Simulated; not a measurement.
Reactions of `P[Se][SiH2][SeH]`.

Isolated molecules relaxed with PBE0-D4/def2-TZVP; ΔE leaves out vibrations. CBS: MP2 limit from def2 TZ/QZ plus the TZ coupled-cluster correction, frozen cores. This one scheme is used for every species. DFT in def2-TZVPP. B3LYP here is the variant with VWN-RPA as its local correlation; programs differ in this. def2 core potentials past Kr. For Br, Se, Te outer-core shells are correlated without core-valence functions, which leaves a few kJ/mol of doubt a bond. Scalar relativity is left out up to krypton. Each species was taken in one conformer, which may not be the lowest.

| reaction | B3LYP-D4 (kcal/mol) | MP2/CBS(def2) (kcal/mol) | ωB97M-V (kcal/mol) | CCSD(T)/CBS(def2) (kcal/mol) |
| --- | --- | --- | --- | --- |
| `P[Se][SiH2][SeH]` + H₂Te → `P[TeH]` + `[SeH][SiH2][SeH]` | -3.1 | -3.7 | -2.9 | -3.6 |
| `P[Se][SiH2][SeH]` + `CC(=O)O` → `O=C(O)[SiH2][SeH]` + `C[Se]P` | 26.1 | 28.6 | 27.1 | 27.4 |
| `P[Se][SiH2][SeH]` + `CBr` → `[SeH][SiH2]Br` + `C[Se]P` | -9.3 | -10.0 | -10.1 | -9.8 |
| `P[Se][SiH2][SeH]` + `BN` → `NB[SiH2][SeH]` + `P[SeH]` | 18.9 | 22.8 | 19.2 | 19.7 |
| `P[Se][SiH2][SeH]` + `[F][AlH2]` → `[F][AlH][PH2]` + `[SeH][SiH2][SeH]` | -6.6 | -6.2 | -7.5 | -7.7 |
| `P[Se][SiH2][SeH]` + `N[SiH3]` → `[SiH3]NP` + `[SeH][SiH2][SeH]` | 8.1 | 9.5 | 7.3 | 8.4 |
| `P[Se][SiH2][SeH]` + `CF` → `F[SiH2][SeH]` + `C[Se]P` | -27.2 | -29.5 | -28.2 | -28.6 |

Largest T1 diagnostic: 0.015, for `CC(=O)O`.

Wall times of runs on species here (3 to 10 atoms): PBE0-D4/def2-TZVPP single point (18 runs), 0.25 to 19 s each; B97M-V/def2-TZVPP single point (16 runs), 0.9 to 33 s each; PBE0-D4/def2-TZVP relaxation (18 runs), 1.4 s to 3.4 min each; PBE0-D4/def2-TZVP vibrational analysis (16 runs), 1.5 s to 7.7 min each. They ran on 2 to 4 threads of various Arm Neoverse and Intel Xeon processors (where recorded). Some hosts were shared with other jobs. The program was a development build.
